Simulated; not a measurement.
A set of 12 reactions (group exchange), with CCSD(T)/CBS values in kJ/mol:

| reaction | ΔE |
| --- | --- |
| `F[Si]1(F)CS1` + GeH₄ → `F[Si]1([GeH3])CS1` + H–F | 108.2 |
| `B/C=C/C` + `C/C=N/O` → `BN=CC` + `C/C=C/O` | -195.0 |
| `[SeH][SiH]1CS1` + `[InH3]` → `[SeH][InH2]` + `C1[SiH2]S1` | -61.0 |
| `N[SiH2][SiH](F)S` + GeH₄ → `F[SiH](S)[GeH3]` + `N[SiH3]` | -16.8 |
| `COC=S` + `FCCl` → `FC(Cl)C=S` + CH₃OH | 9.5 |
| `C[O][Al]([NH2])[Cl]` + SiH₄ → `C[O][Al]([NH2])[SiH3]` + HCl | 159.2 |
| `O=CC(F)(F)Cl` + CH₄ → `CC(F)(F)C=O` + HCl | -48.6 |
| `F[Si]1(F)CS1` + `CC(N)F` → `N[Si]1(F)CS1` + `CC(F)F` | 77.7 |
| `C[SiH2][SiH2]C=N` + `[AlH2][I]` → `C[SiH2][SiH2][AlH2]` + `N=CI` | 175.4 |
| `OPS` + `[GaH3]` → `S[PH][GaH2]` + H₂O | -63.2 |
| `C=C[SiH2]C=N` + BH₃ → `B[SiH2]C=N` + `C=C` | 17.3 |
| `[CH3][Al]([OH])[SiH2]O` + CH₄ → `C[SiH2][Al]([CH3])[OH]` + H₂O | 79.7 |

Program: an electronic-structure code. Geometries: PBE0-D4/def2-TZVP. ΔE: electronic, gas phase. CCSD(T)/CBS is the MP2 limit (def2-TZVPP, def2-QZVPP) plus CCSD(T) − MP2 in def2-TZVPP, frozen cores. This one scheme is used for every species. Double bonds are as drawn, so ΔE can hold a change between cis and trans. Functionals use def2-TZVPP. B3LYP here is the variant with VWN-RPA as its local correlation; programs differ in this. Elements past krypton have def2 core potentials. For Ga, Ge, I, In, Se outer-core shells are correlated without core-valence functions, which leaves a few kJ/mol of doubt a bond. Scalar relativity is left out up to krypton. One conformer a species, not always the lowest. Close contacts that the SMILES don't draw, and that count in the energies: Ga···S 2.53 Å in `S[PH][GaH2]`.

Give the mean, mean absolute and largest difference (level minus CCSD(T)/CBS, kJ/mol) for: PBE-D4, r2SCAN-D4, ωB97X-V, ωB97M-V, r2SCAN, PBE0, B3LYP, MP2/def2-TZVPP, SCS-MP2/def2-TZVPP, CCSD(T)/def2-TZVPP, HF/def2-QZVPP, SCS-MP2/def2-QZVPP, MP2/CBS(def2), CCSD/CBS(def2). (An estimate is asked.)

The calculation gave: 
```
             level  mean  mean absolute  largest
            PBE-D4  -3.8           12.4    -29.1
         r2SCAN-D4   2.0            7.7     18.2
           ωB97X-V   4.2            5.8     20.8
           ωB97M-V   4.4            5.7     17.4
            r2SCAN   2.1            7.9     18.7
              PBE0  -1.8            7.9    -15.2
             B3LYP   3.7            9.1     26.4
    MP2/def2-TZVPP   2.4            3.7      9.1
SCS-MP2/def2-TZVPP   4.6            5.1     11.9
CCSD(T)/def2-TZVPP   0.8            2.0      4.4
     HF/def2-QZVPP  12.5           17.3     50.2
SCS-MP2/def2-QZVPP   4.5            5.2     12.0
     MP2/CBS(def2)   1.6            4.3     11.2
    CCSD/CBS(def2)   0.9            2.5      6.3
```

The largest T1 diagnostic in the set is 0.017, for `COC=S` (customary mark 0.02).

CCSD(T)/CBS is a level of theory with its own doubt, and the functionals carry their triple-zeta basis error, so these figures describe this set and don't rank the functionals.

Wall times of runs on species here (2 to 14 atoms): PBE-D4/def2-TZVPP single point (43 runs), 0.2 to 12 s each on 2 to 4 threads; r2SCAN-D4/def2-TZVPP single point (43 runs), 0.45 to 16 s each on 2 to 4 threads; wB97X-V/def2-TZVPP single point (43 runs), 0.4 to 19 s each on 2 to 4 threads; CCSD(T)/def2-QZVPP single point (15 runs), 0.75 to 87 s each on 2 to 4 threads, plus one NVIDIA H100 GPU for 2 of the runs; MP2/def2-QZVPP single point (28 runs), 6 to 53 s each on 2 to 4 threads; CCSD(T)/def2-TZVPP single point (43 runs), 0.25 s to 15 min each on 2 to 4 threads. They ran on various AMD EPYC, Arm Neoverse and Intel Xeon processors (where recorded). Some hosts and some GPUs were shared, so the times are rough. The program was a development build.
